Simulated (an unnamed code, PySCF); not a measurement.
Stretching the B1–Cl4 bond in BClH2 (SMILES BCl) (multiplicity 1 held, fragments rigid). Energies count from the point at 1.742 Å.
Geometry at that point (charge 0, multiplicity 1):
```xyz
4

B     -0.01675    -0.39901    -1.11834
H     -1.06560    -0.49000    -1.66306
H      1.01635    -0.68324    -1.62530
Cl     0.00782     0.18637     0.52236
```

R- and RO- levels are restricted; in cc, def2 and unpolarised 6-31G sets they are followed outwards from rest. Unrestricted levels (U-) break spin symmetry where that is lower. Active spaces are followed from a long bond inwards. Curves can end on different states.

Frozen-core correlation. Rows in 3-21G, 6-31G* carry no dispersion term and start afresh at each structure (6-31G* with six Cartesian d functions).

Run with the unnamed code with Gaussian orbitals; PySCF for 3-21G rows, 6-31G* rows.

```
level                                    energy at R = 5.575 Å (eV)
---------------------------------------  --------------------------
R-HF/3-21G                                                    7.226
R-HF/6-31G*                                                   7.826
R-B3LYP/cc-pV(T+d)Z                                             [?]
U-B3LYP/cc-pV(T+d)Z                                           5.285
U-wB97X-V/cc-pV(T+d)Z                                         5.589
R-MP2/cc-pV(T+d)Z                                               [?]
U-MP2/cc-pV(T+d)Z                                             5.612
FIC-MRCISD on CASSCF(6,4)/cc-pV(T+d)Z                         5.290
FIC-MRCISD+Q on CASSCF(6,4)/cc-pV(T+d)Z                       5.371
```

**Question.** Some entries are withheld; supply them.

**Answer.** 
- R-B3LYP/cc-pV(T+d)Z, energy at R = 5.575 Å (eV): 6.295
- R-MP2/cc-pV(T+d)Z, energy at R = 5.575 Å (eV): 7.070

Doubts at one or more of the structures used: a restricted determinant that unrestricted orbitals would lower (R-HF/3-21G, R-HF/6-31G*, R-B3LYP/cc-pV(T+d)Z, R-MP2/cc-pV(T+d)Z); a spin-contaminated determinant (U-B3LYP/cc-pV(T+d)Z, U-wB97X-V/cc-pV(T+d)Z, U-MP2/cc-pV(T+d)Z); active orbitals that take no part (FIC-MRCISD on CASSCF(6,4)/cc-pV(T+d)Z, FIC-MRCISD+Q on CASSCF(6,4)/cc-pV(T+d)Z).
